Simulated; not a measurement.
Species: the berkelium ion Bk48+. Configuration: [Kr] 4d10 4f3. Calculated with a radial shooting solver on a logarithmic mesh with Libxc functionals: scalar-relativistic Kohn-Sham, exchange-only LDA, spin-polarised, spherical densities, point nucleus; open shells are filled with parallel spins first (spin-orbit coupling, left out, can overturn this in heavy ions). Some entries of the table are withheld. Estimate them.

| orbital | occ. | eigenvalue (eV) | <1/r> (bohr^-1) |
|---|---|---|---|
| 1s down | 1 | -134488.5 | 136.0 |
| 1s up | 1 | -134488.4 | 136.0 |
| 2s up | 1 | -27455.59 | 32.06 |
| 2s down | 1 | -27455.24 | 32.06 |
| 2p up | 3 | -22743.99 | 25.85 |
| 2p down | 3 | -22743.66 | 25.85 |
| 3s up | 1 | -8661.648 | 11.80 |
| 3s down | 1 | -8655.778 | 11.81 |
| 3p up | 3 | -7366.002 | 10.09 |
| 3p down | 3 | -7359.718 | 10.09 |
| 3d up | 5 | -6351.894 | 9.293 |
| 3d down | 5 | -6346.896 | 9.299 |
| 4s up | 1 | (1) | (2) |
| 4s down | 1 | (3) | (4) |
| 4p up | 3 | -3238.001 | 4.804 |
| 4p down | 3 | -3230.634 | 4.798 |
| 4d up | 5 | -2840.515 | (5) |
| 4d down | 5 | -2833.179 | (6) |
| 4f up | 3 | -2473.622 | 4.152 |
| 4f down | 0 | -2464.865 | 4.148 |

Answer. 
(1) 4s up eigenvalue (eV): -3691.711
(2) 4s up <1/r> (bohr^-1): 5.461
(3) 4s down eigenvalue (eV): -3683.691
(4) 4s down <1/r> (bohr^-1): 5.455
(5) 4d up <1/r> (bohr^-1): 4.427
(6) 4d down <1/r> (bohr^-1): 4.421

Time and hardware: the calculation behind this needed 0.21 s on one thread (processor not recorded).
